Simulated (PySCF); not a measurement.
Compound: C3H8BGaO.
SMILES with atom numbers: `[CH2:1]=[CH:2][CH2:3][BH:4][O:5][GaH2:6]` (hydrogens: H7, H8 on C1; H9 on C2; H10, H11 on C3; H12 on B4; H13, H14 on Ga6)

Torsions of this conformer, `[CH2:1]=[CH:2][CH2:3][BH:4][O:5][GaH2:6]`: C1–C2–C3–B4 114°, C2–C3–B4–O5 -149°.

The closed-shell ground state was solved at several levels (PySCF, density fitting, gas phase). One conformer (not necessarily the lowest) at the GFN2-xTB geometry, without solvent, vibrations or thermal averaging. Relativistic effects, spin–orbit coupling among them, are left out although an element past zinc is present.

```tsv
level	basis functions	total energy (Eh)	HOMO (eV)	LUMO (eV)	gap (eV)	dipole (D)
PBE0/def2-SVPD	205	-2143.1745	-6.91	-1.42	5.49	1.71
PBE0/pcSseg-1	166	-2143.3429	-6.90	-1.41	5.49	1.64
```

Q: What might B3LYP/pcJ-1 (pcSseg-1 on Ga) (256 basis functions) give for the same quantities?

A: Total energy -2143.9698 Eh, HOMO -6.68 eV, LUMO -1.69 eV, gap 4.99 eV, dipole 1.58 D.

Q: How far do the dipole and the HOMO energy spread over the levels?

A: The dipole runs from 1.58 to 1.71 D (mean 1.64 D) and the HOMO from -6.91 to -6.68 eV.

Cost: 3 timed runs behind this (inputs of 14 atoms) needed 29 to 66 s of wall time each, on one thread of Arm Neoverse V1. Among them: PBE0/pcSseg-1 NMR shielding, 29 s; TDDFT PBE0/def2-SVPD, 34 s. Each time covers all that its run computed. The hosts were shared with other jobs.
